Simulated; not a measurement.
Reactions of CH₅BFNSi (`FC=NB[SiH3]`).

Program: an electronic-structure code. Geometries: PBE0-D4/def2-TZVP. ΔE: electronic, gas phase. CCSD(T)/CBS is the MP2 limit (def2-TZVPP, def2-QZVPP) plus CCSD(T) − MP2 in def2-TZVPP, frozen cores. This one scheme is used for every species, atoms too. For atomizations the MP2-based limit and the directly extrapolated one differ by several kJ/mol either way, and by 10 to 25 for some Ge, Se and Sn compounds, so smaller differences from it don't rank the levels. Double bonds are as drawn, so ΔE can hold a change between cis and trans. DFT in def2-TZVPP. No spin–orbit coupling; open shells (•) take unrestricted orbitals. Spin–orbit coupling would lower the free atoms: a little for B, C, F, Si. For Ga outer-core shells are correlated without core-valence functions, so the limit isn't a true one: a few kJ/mol of doubt a bond, and 10 to 20 or more in all where bonds break to atoms. Scalar relativity is left out up to krypton. Each species was taken in one conformer, which may not be the lowest. Close contacts that the SMILES don't draw, and that count in the energies: O···B 1.68 Å in `BCO`; H···Ga 1.98 Å in `[SiH3]B[S][GaH2]`.

```tsv
reaction	MP2/CBS(def2) (eV)	ωB97X-V (eV)	ωB97M-V (eV)	CCSD(T)/CBS(def2) (eV)
`F/C=N\B[SiH3]` + `C[SiH2]F` → `C[SiH](F)B[SiH3]` + `N=CF`	1.50	1.39	1.46	1.40
`F/C=N\B[SiH3]` + `BCO` → `BCO[SiH3]` + `BN=CF`	-1.04	-1.00	-1.01	-1.00
`F/C=N\B[SiH3]` + `[SH][GaH2]` → `[SiH3]B[S][GaH2]` + `N=CF`	0.18	0.29	0.29	0.19
`F/C=N\B[SiH3]` + `BO` → `BOB[SiH3]` + `N=CF`	0.19	0.15	0.19	0.15
`F/C=N\B[SiH3]` + H₂O → `OB[SiH3]` + `N=CF`	-0.13	-0.25	-0.22	-0.18
`F/C=N\B[SiH3]` + `O[SiH](O)S` → `O[SiH](O)S[SiH3]` + `BN=CF`	-0.89	-0.77	-0.81	-0.79
`F/C=N\B[SiH3]` + `C[SiH2]O` → `C[SiH2]OB[SiH3]` + `N=CF`	-0.15	-0.21	-0.18	-0.20
`F/C=N\B[SiH3]` + `[NH2][AlH][OH]` → `[OH][AlH][NH][SiH3]` + `BN=CF`	-0.73	-0.65	-0.69	-0.66
`F/C=N\B[SiH3]` → B• + C• + F• + 5 H• + N• + Si•	37.92	37.69	37.63	37.27
`F/C=N\B[SiH3]` + H₂ → `BN=CF` + SiH₄	-0.32	-0.36	-0.38	-0.33
```

Largest T1 diagnostic: 0.016, for `[SiH3]B[S][GaH2]`.

Wall-clock times of runs on species here (2 to 14 atoms): PBE0-D4/def2-TZVPP single point (21 runs), 0.05 to 4.2 s each; B97M-V/def2-TZVPP single point (21 runs), 0.15 to 19 s each; wB97M-V/def2-TZVPP single point (21 runs), 0.15 to 15 s each; MP2/def2-QZVPP single point (14 runs), 6.5 to 26 s each; PBE0-D4/def2-TZVP relaxation (21 runs), 0.15 to 64 s each; PBE0-D4/def2-TZVP vibrational analysis (21 runs), 0.15 s to 2.9 min each. They ran on 2 to 4 threads of various AMD EPYC, Arm Neoverse and Intel Xeon processors (where recorded). Some hosts were shared, so the times are rough. The program was a development build.
